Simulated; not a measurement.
All-electron atom: Cm3+ in [Rn] 5f6.5 7s0.5 (fractional occupations, a model configuration).

All-electron calculation, scalar-relativistic Kohn-Sham, PBE, spin-polarised, spherical densities, finite nucleus; open shells are filled with parallel spins first (spin-orbit coupling, left out, can overturn this in heavy ions); Fermi nuclear charge, rms radius 5.8153 fm. Program: a radial shooting solver on a logarithmic mesh with Libxc functionals.

Energy parts (eV):
total: -848938.23
kinetic: 1015842.43
electron-nucleus: -2162127.51
Hartree: 311199.76
exchange-correlation: -13852.91

Orbitals (lengths in bohr, moments of r in powers of bohr; r(90%) holds 90 % of the orbital's charge):
orbital  occ.  eigenvalue (eV)       <r^4>  r(90%)   <1/r>      <r^2>
1s up       1        -128729.7   1.558e-07  0.0238   132.6  0.0002317
1s down     1        -128729.7   1.558e-07  0.0238   132.6  0.0002317
2s up       1        -24497.17  0.00002087  0.0841   31.29   0.003441
2s down     1        -24497.14  0.00002087  0.0841   31.29   0.003441
2p up       3        -20053.37  0.00001985  0.0830   25.51   0.003149
2p down     3        -20053.34  0.00001985  0.0830   25.51   0.003149
3s up       1        -6294.005   0.0007340   0.204   11.49    0.02205
3s down     1        -6293.198   0.0007339   0.204   11.49    0.02205
3p up       3        -5072.388   0.0009045   0.215   9.879    0.02404
3p down     3        -5071.539   0.0009043   0.215   9.880    0.02404
3d up       5        -4078.065   0.0007025   0.203   9.118    0.02010
3d down     5        -4077.400   0.0007023   0.203   9.118    0.02009
4s up       1        -1666.689     0.01450   0.427   5.030     0.1008
4s down     1        -1666.172     0.01450   0.427   5.029     0.1008
4p up       3        -1268.081     0.02056   0.467   4.377     0.1189
4p down     3        -1267.654     0.02055   0.467   4.376     0.1189
4d up       5        -889.9626     0.02550   0.495   3.952     0.1291
4d down     5        -889.4869     0.02546   0.495   3.952     0.1290
4f up       7        -498.1668     0.02742   0.505   3.613     0.1250
4f down     7        -497.3977     0.02731   0.504   3.613     0.1249
5s up       1        -402.0131      0.2479   0.865   2.298     0.4213
5s down     1        -399.4648      0.2452   0.863   2.307     0.4191
5p up       3        -276.4104      0.4127   0.984   1.970     0.5388
5p down     3        -273.0867      0.4078   0.981   1.979     0.5354
5d up       5        -150.1664      0.8080    1.17   1.650     0.7342
5d down     5        -146.1635      0.8022    1.16   1.657     0.7302
6s up       1         -84.1379       5.492    1.88  0.9975      1.967
6s down     1         -80.3729       5.742    1.90  0.9855      2.006
6p up       3         -53.0197       12.68    2.32  0.7971      2.949
6p down     3         -50.1852       13.59    2.36  0.7813      3.045
5f up     6.5         -35.3023       5.107    1.83   1.127      1.629
5f down     0         -31.2672       5.949    1.90   1.111      1.723
7s up     0.5         -24.7037       145.2    4.27  0.4181      10.19
7s down     0         -23.4295       149.0    4.29  0.4144      10.35

The highest occupied level is 7s up at -24.704 eV. The configuration is held as typed, so some empty levels lie below it. The density falls to 0.001 e/bohr^3 at r = 3.78 bohr. Spin moment in Bohr magnetons: 7. The spin density at the nucleus is 181.7 e/bohr^3 (1s 0.7, 2s -2.8, 3s -23.2, 4s 22.3, 5s -88.0, 6s 70.0, 7s 202.8).

The calculation behind this needed 0.33 s of wall time on one thread (processor not recorded).
